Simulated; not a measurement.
The numbers below are computed, except where a source is named.
Species: Bk V. Configuration: [Hg] 5f(up 4.5, down 4.5) 6p(up 2, down 2) (fractional occupations, a model configuration).

Level of theory: scalar-relativistic Kohn-Sham, r2SCAN, spin-polarised, spherical densities, finite nucleus; meta-GGA in the generalised Kohn-Sham scheme; Fermi nuclear charge, rms radius 5.82 fm (estimated from 0.836 A^(1/3) + 0.57 fm) (a radial shooting solver on a logarithmic mesh with Libxc functionals).

Energy parts (eV):
part                       energy
total                  -872057.15
kinetic                1048849.91
electron-nucleus      -2225220.04
Hartree                 318429.35
exchange-correlation    -14116.37

Orbitals (lengths in bohr, moments of r in powers of bohr; <r^-3> diverges for s and p1/2):
| orbital | occ. | eigenvalue (eV) | <r^-3> |
|---|---|---|---|
| 1s | 2 | -132243.5 | - |
| 2s | 2 | -25312.67 | - |
| 2p | 6 | -20629.22 | 59730 |
| 3s | 2 | -6544.414 | - |
| 3p | 6 | -5256.354 | 14820 |
| 3d | 10 | -4224.262 | 1561 |
| 4s | 2 | -1756.477 | - |
| 4p | 6 | -1335.350 | 4010 |
| 4d | 10 | -940.4065 | 389.5 |
| 4f | 14 | -534.0716 | 88.76 |
| 5s | 2 | -430.2611 | - |
| 5p | 6 | -297.5113 | 991.0 |
| 5d | 10 | -164.4703 | 80.56 |
| 6s | 2 | -95.5200 | - |
| 6p | 4 | -62.9982 | 167.4 |
| 5f | 9 | -43.4514 | 9.513 |

The highest occupied level is 5f at -43.451 eV. The electron density at the nucleus is 1.054e+07 e/bohr^3 (large components only). The density falls to 0.001 e/bohr^3 at r = 3.26 bohr.

Time and hardware: the calculation behind this needed 0.44 s of wall time on one thread (processor not recorded).
